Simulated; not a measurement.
Reactions of CH8AsNSi, SMILES `NC([SiH3])[AsH2]`.

Isolated molecules relaxed with PBE0-D4/def2-TZVP; ΔE leaves out vibrations. CCSD(T)/CBS adds triple-zeta CCSD(T) − MP2 to the extrapolated MP2 energy (def2 sets, frozen cores). This one scheme is used for every species. DFT in def2-TZVPP. def2 core potentials past Kr. For As, In outer-core shells are correlated without core-valence functions, which leaves a few kJ/mol of doubt a bond. Scalar relativity is left out up to krypton. Each species was taken in one conformer, which may not be the lowest.

| reaction | CCSD(T)/CBS(def2) (kJ/mol) |
| --- | --- |
| `NC([SiH3])[AsH2]` + H₂ → `NC[SiH3]` + `[AsH3]` | ? |
| `NC([SiH3])[AsH2]` + `N[SiH3]` → `[SiH3]N[AsH2]` + `NC[SiH3]` | 7 |
| `NC([SiH3])[AsH2]` + H–F → `NC(F)[SiH3]` + `[AsH3]` | 34 |
| `NC([SiH3])[AsH2]` + `O=C[SiH2]F` → `F[SiH2][SiH3]` + `NC([AsH2])C=O` | -26 |
| `NC([SiH3])[AsH2]` + NH₃ → `N[AsH2]` + `NC[SiH3]` | 22 |
| `NC([SiH3])[AsH2]` + `[InH3]` → `N[CH]([AsH2])[InH2]` + SiH₄ | ? |
| `NC([SiH3])[AsH2]` + `O[CH2][ZnH]` → `OC[AsH2]` + `N[CH]([SiH3])[ZnH]` | -3 |

**Question.** Fill in the missing values. (Estimate.)

**Answer.** Computed: `NC([SiH3])[AsH2]` + H₂ → `NC[SiH3]` + `[AsH3]`: -42.8 kJ/mol; `NC([SiH3])[AsH2]` + `[InH3]` → `N[CH]([AsH2])[InH2]` + SiH₄: +8.0 kJ/mol.

Largest T1 diagnostic: 0.014, for `O[CH2][ZnH]`.

Wall-clock times of runs on species here (2 to 12 atoms): PBE0-D4/def2-TZVPP single point (19 runs), 0.05 to 4.2 s each; PBE0-D4/def2-TZVP vibrational analysis (17 runs), 0.15 s to 3 min each. They ran on 2 to 4 threads of various AMD EPYC, Arm Neoverse and Intel Xeon processors (where recorded). Some hosts were shared with other jobs. The program was a development build.
